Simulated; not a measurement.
The numbers below are computed, except where a source is named.
Cm+, 95 electrons, occupied as [Rn] 5f6 7s2 7p1 (not the ground configuration). Code: a radial shooting solver on a logarithmic mesh with Libxc functionals. Model: Dirac Kohn-Sham, PBE, spin-unpolarised, spherical densities, point nucleus; open shells fill j = l - 1/2 first.

Unscreened Slater integrals over Kohn-Sham orbitals (hartree). Large and small components are both included. Empty in this configuration: 5f7/2.

integral            value
F0(7p1/2,7p1/2)   0.22921
F0(7p1/2,7s1/2)   0.24779
G1(7p1/2,7s1/2)   0.16264
F0(7p1/2,5f5/2)   0.29274
G2(7p1/2,5f5/2)  0.013928
F0(7p1/2,6p3/2)   0.28294
G2(7p1/2,6p3/2)  0.019914
F0(7p1/2,5f7/2)   0.29221
G4(7p1/2,5f7/2)  0.013079
F0(7s1/2,7s1/2)   0.27413
F0(7s1/2,5f5/2)   0.34519
G3(7s1/2,5f5/2)  0.020092
F0(7s1/2,6p3/2)   0.33060
G1(7s1/2,6p3/2)  0.041179
F0(7s1/2,5f7/2)   0.34439
G3(7s1/2,5f7/2)  0.021087
F0(5f5/2,5f5/2)   0.78622
F2(5f5/2,5f5/2)   0.39170
F4(5f5/2,5f5/2)   0.25595
F0(5f5/2,6p3/2)   0.60577
F2(5f5/2,6p3/2)   0.26147
G2(5f5/2,6p3/2)   0.16127
G4(5f5/2,6p3/2)   0.12102
F0(5f5/2,5f7/2)   0.77656
F2(5f5/2,5f7/2)   0.38645
F4(5f5/2,5f7/2)   0.25233
G2(5f5/2,5f7/2)   0.38592
G4(5f5/2,5f7/2)   0.25205
G6(5f5/2,5f7/2)   0.18504
F0(6p3/2,6p3/2)   0.53016
F2(6p3/2,6p3/2)   0.29033
F0(6p3/2,5f7/2)   0.60182
F2(6p3/2,5f7/2)   0.26368
G2(6p3/2,5f7/2)   0.16776
G4(6p3/2,5f7/2)   0.12507
F0(5f7/2,5f7/2)   0.76725
F2(5f7/2,5f7/2)   0.38163
F4(5f7/2,5f7/2)   0.24907
F6(5f7/2,5f7/2)   0.18279

Timing: the run behind this took 0.31 s of wall time on one thread (processor not recorded).
